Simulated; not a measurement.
Ideal-gas functions of C₂H₃Cl₃Si (`C=C[Si](Cl)(Cl)Cl`) at 298.15 K and 1 bar, from a frequency run at PBE0-D4/def2-TZVP.

Molar mass 161.49 g/mol, point group Cs (symmetry number 1), electronic degeneracy 1, moments of inertia 355.476, 411.768, 439.988 u Å². Harmonic wavenumbers (cm⁻¹, unscaled): 70, 138, 143, 182, 210, 222, 355, 455, 527, 611, 621, 740, 1016, 1020, 1031, 1288, 1441, 1675, 3143, 3156, 3232.

Use S(trans) = R[1.5 ln M + 2.5 ln T − 1.1517]; rotational temperatures θ = 24.2544 K / I; S(rot) = R[ln(√π/σ · √(T³/θAθBθC)) + 1.5]; for each mode x = 1.438777 ν̃/T, S = R[x/(eˣ − 1) − ln(1 − e⁻ˣ)] and H = RT x/(eˣ − 1); 1 cm⁻¹ = 0.0119627 kJ/mol; R = 8.31446 J/(mol·K).

By hand: the entropy, in J/(mol·K).

Translation 172.3. Rotation: θ = 0.0682, 0.0589, 0.0551 K, giving 123.3. Vibration, mode by mode: 17.38, 11.85, 11.56, 9.66, 8.55, 8.13, 4.79, 3.27, 2.49, 1.80, 1.74, 1.10, 0.37, 0.36, 0.35, 0.12, 0.06, 0.02, 0.00, 0.00, 0.00, in all 83.6. Electronic 0.0. Sum 379.2 J/(mol·K).

By hand: H − E and G − E in kJ/mol, counted from the electronic energy.

Zero-point energy ½ × 21276 × 0.0119627 = 127.3; thermal vibration 13.4; translation, rotation and pV give 4 RT = 9.9. H − E = 150.6 kJ/mol, and G − E = 150.6 − 298.15 × 379.2/1000 = 37.5 kJ/mol.

Vibration gives 22 % of the entropy, 40.8 J/(mol·K) of it from the modes under 150 cm⁻¹: soft modes count most, and the harmonic formula is weakest for them. The sum counts one conformer and one mirror image; others add a mixing term.

Wall times of runs on this molecule (9 atoms): PBE0-D4/def2-TZVP relaxation, 33 s; PBE0-D4/def2-TZVP vibrational analysis, 2.8 min. They ran on 4 threads of Arm Neoverse V2. The hosts were shared, so the times are rough. The program was a development build.
